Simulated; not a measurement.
Species: the argon ion Ar2+. Configuration: [Ne] 3s2 3p3.75 3d0.25 (fractional occupations, a model configuration). Calculated with a radial shooting solver on a logarithmic mesh with Libxc functionals: non-relativistic Kohn-Sham, BLYP, spin-polarised, spherical densities, point nucleus; open shells are filled with parallel spins first.

Local quantities along the radius. ELF = 1/(1 + alpha^2) is the electron localisation function; alpha = (tau - tau_W)/tau_unif compares the Pauli kinetic energy density with that of the uniform gas (summed over spins).

```
   r/bohr * ELF (the largest magnitude, 1, reaches the edge; | marks zero)
 0.006744 |                                                      *
 0.008711 |                                                      *
  0.01116 |                                                      *
  0.01431 |                                                      *
  0.01848 |                                                      *
  0.02368 |                                                      *
  0.03059 |                                                      *
   0.0392 |                                                      *
  0.05063 |                                                     *
  0.06489 |                                                   *
  0.08382 |                                           *
   0.1074 |                       *
   0.1387 |            *
   0.1778 |                  *
   0.2297 |                                   *
   0.2943 |                                            *
   0.3771 |                                              *
   0.4872 |                                      *
   0.6243 |           *
   0.8064 |       *
    1.033 |                                  *
    1.335 |                                               *
    1.711 |                                            *
     2.21 |                               *
    2.832 |       *
    3.658 |*
    4.687 *
    6.055 *
```

On this mesh the ELF has minima near r = 0.14, 0.71 bohr, which separate the shells, and maxima near 0.38 (0.86), 1.3 (0.86).

Self-consistent cycle (total energy in hartree, residual of the potential): 1: -524.875655, 3e+00; 2: -525.489620, 2e+00; 3: -525.792173, 2e-01; 4: -525.792924, 6e-02; 5: -525.793298, 2e-03; 6: -525.793298, 6e-04; 7: -525.793298, 1e-04; 8: -525.793298, 4e-06; 9: -525.793298, 3e-07; 10: -525.793298, 1e-07; 11: -525.793298, 6e-08; 12: -525.793298, 3e-09.

Cost: the calculation behind this took 0.15 s on one thread (processor not recorded).
